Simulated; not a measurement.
Removal energies from the rutherfordium ion Rf8+, [Rn] 5f10, by Delta-SCF beside the eigenvalue of the level emptied. Calculated with a radial shooting solver on a logarithmic mesh with Libxc functionals: scalar-relativistic Kohn-Sham, PBE, spin-polarised, spherical densities, finite nucleus; Fermi nuclear charge, rms radius of each element as measured or else 0.836 A^(1/3) + 0.57 fm. Open shells are filled with parallel spins first.

removed from          final configuration  Delta-SCF (eV)  -eigenvalue (eV)
6p                          [Hg] 5f10 6p5          148.21            140.15
5f                               [Rn] 5f9          148.87            137.62
6s            [Xe] 4f14 5d10 5f10 6s1 6p6          200.61            191.31
5d             [Xe] 4f14 5d9 5f10 6s2 6p6          307.26            294.84

Cost: 5 timed runs behind this took 0.45 to 0.48 s of wall time each (median 0.46 s), on one thread (processor not recorded).
